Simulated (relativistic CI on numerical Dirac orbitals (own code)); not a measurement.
# What each ingredient does to the levels of U XXXII

Base calculation: Dirac-Coulomb-Breit CI, orbitals from a KLI potential per configuration, model QED, unscaled Slater integrals.

CI space (outside the closed core [Kr] 4d10): 4f¹⁴5s, 4f¹⁴5p, 4f¹³5s², 4f¹⁴5d, 4f¹²5s5p², 4f¹⁴5f, 4f¹³5s5p, 4f¹³5p², 4f¹²5s²5p, 4f¹⁴5g, 4f¹²5s5d², 4f¹³5p5d, 4f¹³5s5d, 4f¹²5s²5d, 4f¹⁴6s, 4f¹⁴6p. Levels of other configurations are missing.

Variants: (1) configuration mixing switched off. Shifts of the energy above 4f¹⁴5s ²S1/2, in cm⁻¹, for the lowest level and the first level of each name with at least 55 % of one term (blank where a level changes its place among those of its configuration and J or its character, or is not in the variant):

| Level | Base | Δ(1) |
| --- | --- | --- |
| 4f¹⁴5s ²S1/2 | 0 | 0 |
| 4f¹⁴5p ²P°1/2 | 551946 | -931 |
| 4f¹⁴5p ²P°3/2 | 1141437 | -1196 |
| 4f¹³5s² ²F°7/2 | 1211229 | +7334 |
| 4f¹³5s² ²F°5/2 | 1302427 | +7336 |
| 4f¹³5s5p ⁴G5/2 | 1789181 | -163 |
| 4f¹⁴5d ²D3/2 | 2001712 | -1586 |
| 4f¹⁴5d ²D5/2 | 2110904 | -1130 |
| 4f¹³5s5p ⁴G11/2 | 2286660 | +544 |
| 4f¹³5s5p ²D3/2 | 2298261 | +748 |
| 4f¹³5s5p ⁴F9/2 | 2310438 | -14 |
| 4f¹³5s5p ⁴D1/2 | 2367404 | +918 |
| 4f¹³5s5p ⁴D3/2 | 2382728 | +557 |
| 4f¹³5s5p ²F5/2 | 2492966 | +7692 |

At this charge energies of transitions that change n are usually good to better than 1 %, and those within a shell (Δn = 0) to a few per cent.

Ionisation energy from one configuration of each of the two ions, the ground ones as tabulated or assumed: base 1089.04 eV. The NIST ASD value (theoretical) is 1110 ± 60 eV.

LS names give the leading component of a level, which can be under half, so a name can repeat, a term be missing and a line seem to break the LS rules.

Run times: of two timed runs behind this, the shorter took 2.7 s of wall time and the longer 2.8 s, on one thread (processor not recorded).
